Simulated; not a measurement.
Gas-phase electronic energies from the program, PBE0-D4/def2-TZVP geometries. CCSD(T)/CBS adds triple-zeta CCSD(T) − MP2 to the extrapolated MP2 energy (def2 sets, frozen cores). This one scheme is used for every species. One conformer a species, not always the lowest.

Reaction (substitution at a C–S bond): `[SiH3]SCS` + NH₃ → `NCS[SiH3]` + H₂S

`[SiH3]SCS`:

```xyz
10

Si    1.497    0.696   -0.185
S     0.643   -1.096    0.608
C    -1.108   -0.620    0.669
S    -1.808    0.066   -0.843
H     0.888    1.876    0.482
H     2.938    0.591    0.158
H     1.356    0.824   -1.656
H    -1.652   -1.513    0.976
H    -1.257    0.148    1.428
H    -1.498   -0.971   -1.637
```

NH₃:

Cartesian coordinates in Å:
```
N 0.132 0.229 -0.097
H -0.423 0.435 0.724
H -0.495 -0.165 -0.788
H 0.786 -0.499 0.161
```

`NCS[SiH3]`:

```xyz
11

N     1.213   -1.854   -0.287
C     0.457   -0.804    0.341
S     0.926    0.782   -0.449
Si   -0.869    1.869   -0.121
H     1.155   -2.713    0.245
H     0.887   -2.030   -1.228
H     0.730   -0.755    1.396
H    -0.635   -0.906    0.273
H    -2.034    1.148   -0.702
H    -0.687    3.179   -0.792
H    -1.145    2.085    1.325
```

H₂S:

```xyz
3

S     0.078    0.207    0.579
H    -0.889    0.355   -0.340
H     0.811   -0.563   -0.239
```

```tsv
species	CCSD(T)/CBS(def2) energy (Eh)
`[SiH3]SCS`	-1126.30028
NH₃	-56.50880
`NCS[SiH3]`	-783.82497
H₂S	-398.97279
```

Problem. Work out ΔE.

Solution. ΔE = (-783.82497) + (-398.97279) − (-1126.30028) − (-56.50880) = 0.01132 Eh = +7.1 kcal/mol.

Largest T1 diagnostic among the species: 0.011.

At CCSD(T), def2-SVP lies −3.7 kcal/mol from the extrapolated value and def2-TZVPP −1.0 kcal/mol. The D4 term adds +1.6 kcal/mol with B3LYP and +0.8 kcal/mol with PBE0; it sums over pairs of atoms, weighted by their polarisabilities, and B3LYP, whose exchange is more repulsive, gets the larger term. Leaving LDA and LC-ωPBE aside and taking each functional with its dispersion term where it has one, the values, not all of them listed here, spread over 1.9 kcal/mol, from CAM-B3LYP-D4 to revPBE-D4.

B3LYP here is the variant with VWN-RPA as its local correlation; programs differ in this.

Wall-clock times of runs on species here (3 to 11 atoms): revPBE-D4/def2-TZVPP single point (4 runs), 0.15 to 3.5 s each; CCSD(T)/def2-SVP single point (4 runs), 0.15 to 4.2 s each; CAM-B3LYP-D4/def2-TZVPP single point (4 runs), 0.25 to 6.5 s each; LC-wPBE/def2-TZVPP single point (3 runs), 0.75 to 4.5 s each; PBE0-D4/def2-TZVP relaxation (4 runs), 0.6 to 45 s each; PBE0-D4/def2-TZVP vibrational analysis (4 runs), 2.9 s to 3.5 min each. They ran on 2 to 4 threads of various AMD EPYC, Arm Neoverse and Intel Xeon processors (where recorded). Some hosts were shared, so the times are rough. The program was a development build.
